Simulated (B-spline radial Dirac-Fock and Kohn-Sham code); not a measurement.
# Photoemission from Pa⁵⁺ at 10700 eV, detector at θ = 60°, φ = 180°

System: the Pa⁵⁺ ion in the configuration [Xe] 4f14 5d10 6s2 6p6. Calculated with a radial finite-basis atomic code, using Dirac-Hartree-Slater photoionisation with a Latter tail; cross sections with all multipoles, angular parameters from the dipole term and its interference with E2. Thresholds are orbital energies of the model. For linearly polarised light dσ/dΩ = σ/(4π) [1 + β P₂(cos θ) + (δ + γ cos²θ) sin θ cos φ], with θ from the polarisation vector and φ the angle between the beam and the projection of the electron momentum on the plane normal to the polarisation. The dipole factor is 1 + βP₂ and the non-dipole term is the rest of the bracket. Open shells are filled statistically over j.

Input of the calculation (task.json; shells as n, l, electrons):

```json
{"items": [{
  "Z": 91,
  "q": 5,
  "cfg": [[1, 0, 2], [2, 0, 2], [2, 1, 6], [3, 0, 2], [3, 1, 6], [3, 2, 10], [4, 0, 2], [4, 1, 6], [4, 2, 10], [4, 3, 14], [5, 0, 2], [5, 1, 6], [5, 2, 10], [6, 0, 2], [6, 1, 6]],
  "A": 231,
  "rrms": 5.6995,
  "do": "xps",
  "hv": [60, 71.0, 76.7, 80, 107.0, 150, 168.0, 204.0, 269.0, 385.0, 508.0, 1080.0, 1220.0, 1710.0, 1750.0, 2670.0, 2810.0, 2984.4, 3300.0, 3680.0, 4080.0, 5414.7, 7310.0, 7650.0, 8047.8, 9251.7, 10400.0, 10700.0, 12000]
}]}
```

Launch: `python xray2_run.py task.json out`

| subshell | threshold (eV) | σ (kb) | β | γ | δ | dipole factor | non-dipole term | dσ/dΩ (kb/sr) |
| --- | --- | --- | --- | --- | --- | --- | --- | --- |
| 3s | 5396.1 | 4.59 | 1.84 | 0.20 | -0.006 | 0.770 | -0.038 | 0.268 |
| 3p1/2 | 5063.3 | 6.64 | 1.59 | 0.06 | -0.002 | 0.802 | -0.010 | 0.419 |
| 3p3/2 | 4219.7 | 12.0 | 1.69 | 0.11 | 0.032 | 0.788 | -0.052 | 0.704 |
| 3d3/2 | 3676.4 | 8.28 | 1.33 | 1.04 | 0.154 | 0.834 | -0.359 | 0.313 |
| 3d5/2 | 3503.3 | 10.5 | 1.21 | 1.14 | 0.162 | 0.849 | -0.386 | 0.385 |
| 4s | 1422.6 | 1.39 | 1.85 | -0.12 | -0.007 | 0.768 | +0.031 | 0.0887 |
| 4p1/2 | 1270.7 | 1.76 | 1.65 | 0.25 | -0.006 | 0.794 | -0.050 | 0.104 |
| 4p3/2 | 1050.5 | 3.03 | 1.77 | 0.36 | 0.028 | 0.779 | -0.103 | 0.163 |
| 4d3/2 | 803.7 | 1.81 | 1.36 | 1.28 | 0.129 | 0.830 | -0.389 | 0.0634 |
| 4d5/2 | 762.8 | 2.28 | 1.19 | 1.31 | 0.149 | 0.851 | -0.413 | 0.0796 |
| 4f5/2 | 437.3 | 0.287 | 0.81 | 1.67 | 0.399 | 0.899 | -0.706 | 0.00441 |
| 4f7/2 | 426.6 | 0.344 | 0.77 | 1.65 | 0.416 | 0.904 | -0.717 | 0.00512 |
| 5s | 364.5 | 0.367 | 1.86 | -0.15 | -0.007 | 0.768 | +0.038 | 0.0235 |
| 5p1/2 | 305.0 | 0.424 | 1.66 | 0.31 | -0.007 | 0.793 | -0.062 | 0.0247 |
| 5p3/2 | 252.5 | 0.712 | 1.78 | 0.42 | 0.027 | 0.778 | -0.115 | 0.0376 |
| 5d3/2 | 163.9 | 0.350 | 1.36 | 1.32 | 0.124 | 0.830 | -0.394 | 0.0122 |
| 5d5/2 | 155.9 | 0.440 | 1.18 | 1.34 | 0.146 | 0.852 | -0.417 | 0.0152 |
| 6s | 102.6 | 0.0839 | 1.86 | -0.16 | -0.007 | 0.768 | +0.040 | 0.00539 |
| 6p1/2 | 83.76 | 0.0874 | 1.66 | 0.32 | -0.007 | 0.792 | -0.064 | 0.00507 |
| 6p3/2 | 73.04 | 0.145 | 1.78 | 0.44 | 0.027 | 0.778 | -0.118 | 0.00759 |
